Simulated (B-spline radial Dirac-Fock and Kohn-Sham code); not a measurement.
**Lr⁴⁶⁺: scattering cross sections and density moments**

System: Lr⁴⁶⁺ in the configuration [Kr] 4d10 4f11.

Model: Dirac-Fock orbitals of the configuration average with a finite nucleus. Program: a radial B-spline solver.

- Sum of ⟨r⟩: 10.64 bohr
- Sum of ⟨r²⟩: 2.887 bohr²
- Sum of ⟨1/r⟩: 905.55 per bohr
- Langevin diamagnetic susceptibility: -2.29 × 10⁻⁶ cm³/mol
- Lamb shielding (α²/3)Σ⟨1/r⟩: 16070 ppm

Coherent scattering is the Thomson cross section weighted by f₀², without anomalous dispersion; incoherent scattering is Klein-Nishina weighted by S. The Lamb formula is the non-relativistic shielding expression. Electron correlation is left out. A dash stands where the photon energy is too low for the impulse approximation behind that column.

```
hν (keV)  coherent (b)  incoherent (b)  incoherent per electron (b)
       1          2156               –                            –
       5          2037               –                            –
  8.0478          1862               –                            –
      10          1729               –                            –
      30         670.9           10.77                        0.189
      50         345.4           15.53                        0.272
     100         119.4           19.56                        0.343
     200         37.32           19.55                        0.343
```

Values without a named source are computed, but for edge energies of neutral atoms, which are taken from tables.
